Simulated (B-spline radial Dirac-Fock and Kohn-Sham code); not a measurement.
These are calculated numbers from a radial finite-basis atomic code; the model is Dirac-Fock densities.

Question: This computed X-ray form factor belongs to an atom or ion in its tabulated ground configuration. Which?

```tsv
sin θ/λ (Å⁻¹)	f₀
0.15	17.971
0.35	17.841
0.7	17.378
0.9	16.991
1.4	15.712
1.8	14.472
3	10.639
5	6.764
6	5.862
```

Answer: Cf⁸⁰⁺, with 18 electrons in [Ne] 3s2 3p6. f₀ tends to the number of electrons as s goes to zero, which the first rows give only roughly, and the rate of fall reflects the nuclear charge, 98.

Question: This computed X-ray form factor belongs to an atom or ion in its tabulated ground configuration. Which?

```
sin θ/λ (Å⁻¹)      f₀
         0.05  78.742
          0.2  75.073
         0.35  68.206
         0.45  62.810
          0.6  54.779
          0.7  49.936
          1.4  29.290
            3  13.334
          3.5  11.665
```

Answer: Es²⁰⁺, with 79 electrons in [Xe] 4f14 5d10 6s1. f₀ tends to the number of electrons as s goes to zero, which the first rows give only roughly, and the rate of fall reflects the nuclear charge, 99.

Question: This computed X-ray form factor belongs to an atom or ion in its tabulated ground configuration. Which?

| sin θ/λ (Å⁻¹) | f₀ |
| --- | --- |
| 0.2 | 21.933 |
| 0.3 | 21.849 |
| 0.4 | 21.732 |
| 0.45 | 21.662 |
| 1.1 | 20.090 |
| 1.6 | 18.241 |
| 2.5 | 14.376 |
| 3.5 | 10.558 |
| 4 | 9.106 |

Answer: Md⁷⁹⁺, with 22 electrons in [Ar] 3d4. f₀ tends to the number of electrons as s goes to zero, which the first rows give only roughly, and the rate of fall reflects the nuclear charge, 101.
